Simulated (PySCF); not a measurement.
Isomers of C4H8FNSi2, mass 145.018 u with the commonest isotopes. Theory: PBE0-D3(BJ)/def2-SVP geometry optimisation, gas phase (PySCF 2.14.0). One conformer each, none proved a minimum here; rigid rotors.

**Question.** Order these by out-of-plane moment Σ m c² = (Ia + Ib − Ic)/2, largest first.
A. `[N:1]#[C:2][Si@@H:3]1[SiH2:4][CH2:5][CH2:6][C@H:7]1[F:8]` with C2–Si3–Si4–C5 -108°, Si3–Si4–C5–C6 25°, Si4–C5–C6–C7 -52°, C5–C6–C7–F8 -61°
B. `[N:1]#[C:2][C@@H:3]1[CH2:4][SiH2:5][SiH2:6][C@@H:7]1[F:8]` with C2–C3–C4–Si5 -178°, C3–C4–Si5–Si6 24°, C4–Si5–Si6–C7 3°, Si5–Si6–C7–F8 86°
C. `[CH:1]#[C:2][Si@@H:3]1[CH2:4][C@@H:5]([F:6])[SiH2:7][NH:8]1` with C2–Si3–C4–C5 -87°, Si3–C4–C5–F6 -164°, C4–C5–Si7–N8 31°, C5–Si7–N8–Si3 -9°

**Answer.** A (82.57 u·Å²), C (64.09 u·Å²), B (50.65 u·Å²).

**Question.** Order these by rotational constant B, smallest first.
A. `[N:1]#[C:2][Si@@H:3]1[SiH2:4][CH2:5][CH2:6][C@H:7]1[F:8]` with C2–Si3–Si4–C5 -108°, Si3–Si4–C5–C6 25°, Si4–C5–C6–C7 -52°, C5–C6–C7–F8 -61°
B. `[CH:1]#[C:2][Si@@H:3]1[CH2:4][C@@H:5]([F:6])[SiH2:7][NH:8]1` with C2–Si3–C4–C5 -87°, Si3–C4–C5–F6 -164°, C4–C5–Si7–N8 31°, C5–Si7–N8–Si3 -9°
C. `[N:1]#[C:2][C@@H:3]1[CH2:4][SiH2:5][SiH2:6][C@@H:7]1[F:8]` with C2–C3–C4–Si5 -178°, C3–C4–Si5–Si6 24°, C4–Si5–Si6–C7 3°, Si5–Si6–C7–F8 86°

**Answer.** B (957.9 MHz), C (1060 MHz), A (1152 MHz).

**Question.** Order these by rotational constant C, smallest first.
A. `[N:1]#[C:2][Si@@H:3]1[SiH2:4][CH2:5][CH2:6][C@H:7]1[F:8]` with C2–Si3–Si4–C5 -108°, Si3–Si4–C5–C6 25°, Si4–C5–C6–C7 -52°, C5–C6–C7–F8 -61°
B. `[N:1]#[C:2][C@@H:3]1[CH2:4][SiH2:5][SiH2:6][C@@H:7]1[F:8]` with C2–C3–C4–Si5 -178°, C3–C4–Si5–Si6 24°, C4–Si5–Si6–C7 3°, Si5–Si6–C7–F8 86°
C. `[CH:1]#[C:2][Si@@H:3]1[CH2:4][C@@H:5]([F:6])[SiH2:7][NH:8]1` with C2–Si3–C4–C5 -87°, Si3–C4–C5–F6 -164°, C4–C5–Si7–N8 31°, C5–Si7–N8–Si3 -9°

**Answer.** C (816.7 MHz), B (844.8 MHz), A (915.5 MHz).

```
                         SMILES  point group  Ia (u·Å²)  Ib (u·Å²)  Ic (u·Å²)      κ  μa (D)  μb (D)  μc (D)
  C#C[Si@@H]1C[C@@H](F)[SiH2]N1           C1     219.43     527.58     618.84  -0.81    1.95    1.01    0.34
N#C[C@@H]1C[SiH2][SiH2][C@@H]1F           C1     222.99     476.57     598.25  -0.70    3.92    0.48    1.37
     N#C[Si@@H]1[SiH2]CC[C@H]1F           C1     278.45     438.70     552.02  -0.47    2.95    0.55    0.00
```

Cost: 3 timed runs behind this (PBE0-D3(BJ)/def2-SVP geometry optimisation; inputs of 16 atoms) needed 72 s to 1.7 min of wall time each, on one thread of Intel Xeon Platinum 8488C (where recorded). Some hosts were shared with other jobs.
